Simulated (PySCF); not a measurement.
# Computed NMR parameters against published values

Geometry:
| atom | x (Å) | y (Å) | z (Å) |
| --- | --- | --- | --- |
| C1 | -3.970 | 0.202 | 0.237 |
| C2 | -2.479 | 0.375 | 0.243 |
| C3 | -1.901 | 1.649 | 0.186 |
| C4 | -0.521 | 1.814 | 0.165 |
| C5 | 0.336 | 0.707 | 0.203 |
| C6 | 1.795 | 0.866 | 0.184 |
| C7 | 2.553 | 2.065 | 0.176 |
| C8 | 3.860 | 1.627 | 0.160 |
| Cl9 | 5.329 | 2.496 | 0.141 |
| N10 | 3.843 | 0.271 | 0.160 |
| C11 | 4.971 | -0.623 | 0.152 |
| N12 | 2.598 | -0.198 | 0.176 |
| C13 | -0.237 | -0.570 | 0.262 |
| C14 | -1.617 | -0.728 | 0.282 |
| H15 | -4.261 | -0.799 | 0.584 |
| H16 | -4.380 | 0.333 | -0.778 |
| H17 | -4.464 | 0.944 | 0.883 |
| H18 | -2.547 | 2.531 | 0.158 |
| H19 | -0.105 | 2.824 | 0.119 |
| H20 | 2.216 | 3.097 | 0.183 |
| H21 | 5.586 | -0.488 | 1.054 |
| H22 | 5.599 | -0.453 | -0.735 |
| H23 | 4.569 | -1.641 | 0.130 |
| H24 | 0.424 | -1.438 | 0.296 |
| H25 | -2.041 | -1.736 | 0.332 |

[PySCF 2.14.0 with density-fitted response routines: shieldings: GIAO PBE0/pcSseg-1; coordinates at the PBE0-D3(BJ)/def2-SVP level; no solvent model; averaged over atoms made equivalent by symmetry, fast rotation or ring inversion; non-relativistic; single conformer]

Reference values: measured (solution, CDCl3; L. Larina, Magnetochemistry 8 (2022) 52 (functionalized azoles: NMR spectroscopy and quantum chemistry)).
| atoms | quantity | reference | computed | computed, scaled |
| --- | --- | --- | --- | --- |
| N12 | δ ¹⁵N vs CH3NO2 | -81.6 | – | -85.7 |
| N10 | δ ¹⁵N vs CH3NO2 | -184.8 | – | -190.5 |

Computed shifts are σ(ref) − σ with the named reference compound (TMS for H and C) calculated as an isolated molecule at the same level. The measured values may be among those fitted. Shieldings were converted by a linear fit to measured shifts: ¹⁵N (scatter 7.2 ppm rms vs CH3NO2, solution or neat liquid). Occasional misses reach two or three times the rms, and more in compound classes unlike the fitted ones.

Cost: the PBE0/pcSseg-1 NMR shielding run behind this (25 atoms in its input) took 99 s on one thread of Arm Neoverse V1, with a peak memory of 1.5 GiB. The host was shared with other jobs.
